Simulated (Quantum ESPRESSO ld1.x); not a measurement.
The numbers below are computed, except where a source is named.
Problem. The aim is the uranium ion U+ in [Rn] 5f3 7s2. This ld1.x (Quantum ESPRESSO 7.5) run was made with `OMP_NUM_THREADS=1 ld1.x < ld1.in > ld1.out`. Can the result be used? Name any fault.

```
 &input
    zed=92.0,
    iswitch=1,
    rel=1,
    dft='PBESOL',
    config='[Rn] 5f3 7s2 5g1',
    prefix='ld1',
    max_out_wfc=37,
    file_charge='ld1.rho',
 /
```

Output (excerpt):

```
     Program LD1 v.7.5 starts

 %%%%%%%%%%%%%%%%%%%%%%%%%%%%%%%%%%%%%%%%%%%%%%%%%%%%%%%%%%%%%%%%%%%%%%%%%%%%%%
     Error in routine el_config (18):
     l not found:G
 %%%%%%%%%%%%%%%%%%%%%%%%%%%%%%%%%%%%%%%%%%%%%%%%%%%%%%%%%%%%%%%%%%%%%%%%%%%%%%

     stopping ...
```

Solution. No (refused). The line at issue: config='[Rn] 5f3 7s2 5g1'. The program stops in el_config with "l not found:G": the config string knows s, p, d and f alone. The sound input gives -27972.031 hartree.
